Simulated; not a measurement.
Reactions of C3H10OSi (`CCC[SiH2]O`).

Program: an electronic-structure code. Geometries: PBE0-D4/def2-TZVP. ΔE: electronic, gas phase. CCSD(T)/CBS adds triple-zeta CCSD(T) − MP2 to the extrapolated MP2 energy (def2 sets, frozen cores). This one scheme is used for every species. For Br, Ge outer-core shells are correlated without core-valence functions, which leaves a few kJ/mol of doubt a bond. Scalar relativity is left out up to krypton. One conformer a species, not always the lowest.

| reaction | CCSD(T)/CBS(def2) (kcal/mol) |
| --- | --- |
| `CCC[SiH2]O` + `O[Si](O)(O)S` → `O[SiH2]S[Si](O)(O)O` + propane | ? |
| `CCC[SiH2]O` + `OBCl` → `CCOBCl` + `C[SiH2]O` | 6.8 |
| `CCC[SiH2]O` + `OC(O)F` → `O[SiH2]OC(O)F` + propane | ? |
| `CCC[SiH2]O` + `[AlH2][Br]` → `C[CH2][AlH][Br]` + `C[SiH2]O` | -11.0 |
| `CCC[SiH2]O` + H–F → `CCCF` + silanol | 18.3 |
| `CCC[SiH2]O` + `OCF` → `O[SiH2]OCF` + propane | -26.8 |
| `CCC[SiH2]O` + `O[SiH](F)F` → `O[SiH2]C[Si](O)(F)F` + ethane | ? |
| `CCC[SiH2]O` + `CBO` → `CBOC` + `CC[SiH2]O` | 11.9 |
| `CCC[SiH2]O` + `[OH][GeH2][OH]` → `O[SiH2][O][GeH2][OH]` + propane | -33.0 |
| `CCC[SiH2]O` + `BC(=O)O` → `BC(=O)OC` + `CC[SiH2]O` | 9.7 |

(1) Fill in the missing values. (Estimate.)

Largest T1 diagnostic: 0.019, for `BC(=O)O`.

Results:

(1) Computed: `CCC[SiH2]O` + `O[Si](O)(O)S` → `O[SiH2]S[Si](O)(O)O` + propane: -21.2 kcal/mol; `CCC[SiH2]O` + `OC(O)F` → `O[SiH2]OC(O)F` + propane: -29.2 kcal/mol; `CCC[SiH2]O` + `O[SiH](F)F` → `O[SiH2]C[Si](O)(F)F` + ethane: -19.3 kcal/mol.

Wall-clock times of runs on species here (2 to 15 atoms): PBE0-D4/def2-TZVP relaxation (26 runs), 0.76 s to 2.8 min each on 2 to 4 threads, plus one NVIDIA H100 GPU for 3 of the runs; PBE0-D4/def2-TZVP vibrational analysis (20 runs), 1.2 s to 3.1 min each on 2 to 4 threads. They ran on various AMD EPYC, Arm Neoverse and Intel Xeon processors (where recorded). Some hosts and some GPUs were shared with other jobs. The program was a development build.
